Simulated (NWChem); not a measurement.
Molecule: GaH₅SO; SMILES of its parts S.[OH][GaH2]

```xyz
8

Ga     0.3837     0.7731     0.0054
H      1.0457     1.0567     1.4014
H      1.0510     0.8662    -1.4081
O     -1.4426     0.8499    -0.0588
H     -1.8454     1.1910     0.7459
S      0.0308    -1.9078     0.0534
H     -1.2001    -1.3273     0.0000
H      0.1029    -2.0277    -1.2902
```
Atoms are numbered in this order, from 1.

Results from NWChem. Medium grid unless said otherwise, to which SCAN and Minnesota functionals are sensitive. The geometry was optimised at PBE0/def2-SVP. Hybrids' shares of exact exchange are those that their runs print; pure functionals count as 0. The functionals differ in more than this share.

| row | share of exact exchange | highest occupied level (eV) |
|---|---|---|
| PBE/def2-SVP | 0.00 | -6.14 |
| PW91/def2-SVP | 0.00 | -6.20 |
| TPSSh/def2-SVP | 0.10 | -6.90 |
| B3LYP/def2-SVP | 0.20 | -7.38 |
| B97-2/def2-SVP | 0.21 | -7.41 |
| r2SCAN0/def2-SVP | 0.25 | withheld |

Problem. Fit a straight line of the last column on the one before it, predict the withheld value, and compare with the run.

Solution. 
1. Means of the 5 shown rows: x = 0.102, y = -6.806. Slope Σ(x − x̄)(y − ȳ)/Σ(x − x̄)² = -0.2510/0.04208 = -5.966; intercept -6.197.
2. The shown rows scatter about the line by 0.057 (root mean square); the largest residual is -0.11, at TPSSh/def2-SVP.
3. At x = 0.25 (r2SCAN0/def2-SVP; beyond the shown range) the line gives -7.69.
4. The run gives -7.92, -0.23 from the line, 4.0 times the scatter.
